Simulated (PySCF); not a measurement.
Mean polarisability (bohr³) of eight boron compounds: PBE beside M06-2X, computed with PySCF for isolated molecules in the bases named; differences from unrounded values. The eight are the first of their class met in an unordered collection, after screening for sound electronic states; none was chosen by its value. Each molecule has one DFT geometry for both levels.

| molecule | basis | M06-2X | PBE | difference |
|---|---|---|---|---|
| C₂H₄BFO₂, SMILES C1OB(F)[C@@H]1O | def2-TZVP | 40.5 | 43.2 | 2.6 |
| C₄H₈BF, SMILES CB(C)/C=C\F | def2-TZVP | 63.3 | 66.9 | 3.7 |
| C3H7BO2, SMILES B1(O)OC[C@H]1C | def2-TZVP | 53.2 | 56.2 | 2.9 |
| C₄H₆BNO, SMILES C=C1OC(=C)B1N | def2-TZVP | 74.4 | 78.1 | 3.7 |
| prop-1-ynylboronic acid (C3H5BO2), SMILES CC#CB(O)O | def2-TZVP | 55.9 | 59.9 | 3.9 |
| C4H5BO2, SMILES C=C1C=COB1O | def2-TZVP | 65.8 | 68.8 | 2.9 |
| C3H6BNO, SMILES CB(OC#N)C | def2-TZVP | 55.8 | 59.3 | 3.5 |
| C₃H₇BN₂, SMILES C=C=CB(N)N | def2-TZVP | 67.2 | 70.8 | 3.7 |

PBE lies below M06-2X in 0 and above it in 8 of the eight; the mean signed difference is 3.4 and the largest 3.9 bohr³.
